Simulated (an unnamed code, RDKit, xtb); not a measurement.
System: C$_{2}$H$_{9}$NSi (charge 0, singlet). SMILES: CN(C)[SiH3]

Atoms: Si1, N2, C3, H4, H5, H6, C7, H8, H9, H10, H11, H12, H13. Bonds: Si1-N2, Si1-H11, Si1-H12, Si1-H13, N2-C3, N2-C7, C3-H4, C3-H5, C3-H6, C7-H8, C7-H9, C7-H10.

Optimised bond lengths (Å) and angles (degrees) at several levels: GFN-FF with xtb; MMFF94 with RDKit; GFN1-xTB with xtb; GFN2-xTB with xtb; B3LYP-D3(BJ)/def2-TZVP with the unnamed code.

```
coordinate   GFN-FF  MMFF94  GFN1-xTB  GFN2-xTB  B3LYP-D3(BJ)/def2-TZVP
-----------  ------  ------  --------  --------  ----------------------
Si1-N2        1.822   1.725     1.726     1.719                     [?]
Si1-H11       1.468   1.481     1.454     1.475                     [?]
Si1-H12       1.467   1.481     1.448     1.462                     [?]
N2-C3         1.462   1.468     1.475     1.440                     [?]
C3-H4         1.090   1.097     1.092     1.087                     [?]
C3-H5         1.090   1.097     1.094     1.094                     [?]
C3-H6         1.090   1.097     1.094     1.098                     [?]
N2-Si1-H11    111.1   107.5     113.8     115.9                     [?]
N2-Si1-H12    110.6   108.2     106.5     105.1                     [?]
H11-Si1-H12   108.1   110.7     109.1     108.8                     [?]
H12-Si1-H13   107.8   111.4     111.8     113.2                     [?]
Si1-N2-C3     107.7   120.3     124.6     121.5                     [?]
```

**Question.** What belongs in the gaps?

**Answer.** 
- Si1-N2, B3LYP-D3(BJ)/def2-TZVP: 1.721
- Si1-H11, B3LYP-D3(BJ)/def2-TZVP: 1.493
- Si1-H12, B3LYP-D3(BJ)/def2-TZVP: 1.482
- N2-C3, B3LYP-D3(BJ)/def2-TZVP: 1.451
- C3-H4, B3LYP-D3(BJ)/def2-TZVP: 1.091
- C3-H5, B3LYP-D3(BJ)/def2-TZVP: 1.096
- C3-H6, B3LYP-D3(BJ)/def2-TZVP: 1.100
- N2-Si1-H11, B3LYP-D3(BJ)/def2-TZVP: 115.2
- N2-Si1-H12, B3LYP-D3(BJ)/def2-TZVP: 108.0
- H11-Si1-H12, B3LYP-D3(BJ)/def2-TZVP: 107.2
- H12-Si1-H13, B3LYP-D3(BJ)/def2-TZVP: 111.2
- Si1-N2-C3, B3LYP-D3(BJ)/def2-TZVP: 121.1
